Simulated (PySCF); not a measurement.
**Ionisation energy of Pu by level of theory**

Pu [Rn] 5f6 7s2 (7F) → Pu⁺ [Rn] 5f6 7s1 (8F), as a difference of total energies. Computed with PySCF 2.14 in cc-pVDZ-X2C (9s8p6d4f1g, 100 functions), with the spin-free X2C one-electron Hamiltonian (Gaussian nucleus). Correlated levels: valence: [Xe] 4f14 5d10 frozen. The calculations carry no spin-orbit coupling.

| method | ionisation energy (eV) |
| --- | --- |
| UHF | 4.735 |
| MP2 (valence) | 5.752 |
| SCS-MP2 (valence) | 5.819 |
| CCSD (valence) | 5.651 |
| CCSD(T) (valence) | 5.763 |

A first-order spin-orbit estimate (lowest level to lowest level, LS coupling) adds 0.022 eV.

Errors of the correlated levels include the incompleteness of this basis and the frozen core.

Question: Which method comes closest to the reference value, and which is furthest?

Answer: The reference is 6.026 eV (measured; NIST Atomic Spectra Database, ionization energies). Closest: SCS-MP2 (valence) (error -0.185 eV); furthest: UHF (error -1.270 eV), both after the spin-orbit estimate.
